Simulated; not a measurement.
Exchange energies: the exact (Fock) value of the Kohn-Sham orbitals and density-functional approximations, in hartree. Species: Mc [Rn] 5f14 6d10 7s2 7p3; Os43+ [Ar] 3d10 4s2 4p3; Cl2+ [Ne] 3s2 3p3; Au [Xe] 4f14 5d10 6s1. All-electron calculation, non-relativistic Kohn-Sham, PBE, spin-polarised, spherical densities, point nucleus. Program: a radial shooting solver on a logarithmic mesh with Libxc functionals. Every spin shell is full or empty, so the densities are truly spherical. Functionals are evaluated on that one density, not self-consistently.

| functional | Mc | Os43+ | Cl2+ | Au |
|---|---|---|---|---|
| exact | -620.459 | -239.191 | -26.8943 | -338.083 |
| LDA | -600.25 | -227.30 | -24.775 | -325.30 |
| B88 | -620.52 | -239.22 | -26.888 | -338.44 |
| PBEsol | -610.62 | -233.67 | -25.961 | -332.11 |
| revPBE | -618.60 | -238.51 | -26.855 | -337.34 |
| RPBE | -618.75 | -238.65 | -26.893 | -337.46 |
| PW91 | -620.43 | -239.07 | -26.856 | -338.37 |
| PW86 | -617.13 | -238.61 | -27.019 | -336.92 |
| AM05 | -601.10 | -228.28 | -25.040 | -325.97 |
| SOGGA | -610.59 | -233.62 | -25.950 | -332.09 |
| G96 | -623.21 | -240.05 | -26.915 | -339.78 |
| EV93 | -616.55 | -238.76 | -27.207 | -336.49 |
| TASK | -610.47 | -233.93 | -26.093 | -331.96 |
| MVS | -620.40 | -239.03 | -26.833 | -338.42 |

Cost: 4 timed runs behind this needed 0.19 to 0.56 s of wall time each, on one thread (processor not recorded).
